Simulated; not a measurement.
Initial-state core-level shifts of the rutherfordium ion Rf+ when its valence configuration changes from [Rn] 5f14 6d1 7s2. Calculated with a radial shooting solver on a logarithmic mesh with Libxc functionals: Dirac Kohn-Sham, PBEsol, spin-unpolarised, spherical densities, finite nucleus; open shells fill j = l - 1/2 first; Fermi nuclear charge, rms radius 5.95 fm (estimated from 0.836 A^(1/3) + 0.57 fm). Shifts are changes of the shell-averaged eigenvalues in eV (positive: less bound); the change of the density at the nucleus, which sets a Mossbauer isomer shift, is in e/bohr^3, on a base of 1.716e+07.

| valence | 2s | 3s | 4d | 4f | density at nucleus |
|---|---|---|---|---|---|
| 5f14 6d1.5 7s1.5 | +0.828 | +0.814 | +0.814 | +0.812 | -327 |
| 5f14 6d2.5 7s0.5 | +2.340 | +2.304 | +2.303 | +2.299 | -933 |
| 5f14 6d1 7p2 | -2.296 | -2.291 | -2.298 | -2.297 | -1034 |
| 5f14 6d3 | +3.023 | +2.977 | +2.977 | +2.971 | -1211 |
| 5f14 6d0.5 7s2 7p0.5 | -1.467 | -1.450 | -1.450 | -1.448 | +95 |
| 5f14 6d1 7s1.5 7p0.5 | -0.590 | -0.589 | -0.590 | -0.590 | -249 |
| 5f13 6d1 7s2 7p1 | -9.469 | -9.916 | -9.832 | -9.883 | +636 |
| 5f13 6d2 7s2 | -6.392 | -6.873 | -6.794 | -6.849 | +418 |
| 5f14 7s2 7p1 | -2.971 | -2.934 | -2.934 | -2.929 | +199 |

Timing: 10 timed runs behind this needed 0.28 to 0.31 s of wall time each (median 0.3 s), on one thread (processor not recorded).
